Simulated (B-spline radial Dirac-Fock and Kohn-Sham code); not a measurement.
## Satellites and hypersatellites of the K lines of At³⁹⁺

System: At³⁹⁺, configuration [Kr] 4d10.

Method: Dirac-Fock ΔSCF + Breit + QED. Computed with a radial finite-basis atomic code. Each two-hole energy is an average over J within one jj subconfiguration, not an observable level; in light atoms, where LS coupling holds, the j-resolved values are not observed lines, and for a K spectator the Kα1 hypersatellite is nearly forbidden. Electron correlation is not included.

Lines without a spectator: Kα2 (K-L2) 78937.2 eV, Kα1 (K-L3) 81505.4 eV, Kβ3 (K-M2) 91727.6 eV, Kβ1 (K-M3) 92321.8 eV. Shifts in eV with one spectator hole (a dash: not computed, or left out as unreliable):

```
spectator hole      Kα2      Kα1      Kβ3      Kβ1
        K (1s)  +1222.3  +1349.0  +1594.6  +1625.5
    L2 (2p1/2)   +165.6   +232.8        –   +421.1
    L3 (2p3/2)   +106.1   +123.8   +285.1        –
    M2 (3p1/2)        –    +39.5    +73.0    +87.3
    M3 (3p3/2)   +17.77        –    +56.4    +59.0
    M4 (3d3/2)    +5.61    +2.59        –        –
    M5 (3d5/2)    -0.61    +4.59        –        –
```
